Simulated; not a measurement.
The program was given this input:
Input:
```yaml
crystal:
  periodic: [false, false, false]
  atoms:
    - {symbol: C, position_ang: [-0.36290000, 0.00740000, 0.01720000]}
    - {symbol: O, position_ang: [0.90680000, -0.43770000, -0.39480000]}
    - {symbol: H, position_ang: [-0.49680000, -0.09510000, 1.09940000]}
    - {symbol: H, position_ang: [-1.08980000, -0.62370000, -0.49020000]}
    - {symbol: H, position_ang: [-0.53830000, 1.05070000, -0.26620000]}
    - {symbol: H, position_ang: [1.58100000, 0.09850000, 0.03460000]}
basis:
  gaussian:
    orbitals: pcseg-0.json
hamiltonian:
  xc: hf
magnetization: {spin_polarized: true, initial_magnetization: 2}
```
The basis file holds pcseg-0 in the JSON format of the Basis Set Exchange.

Estimate the number of basis functions that HF/pcseg-0 returns for this input.

26

The run holds methanol in its triplet state, an excited state; the ground state is a singlet. What is the computed total energy of the triplet (HF/pcseg-0)?

-114.4361 Eh
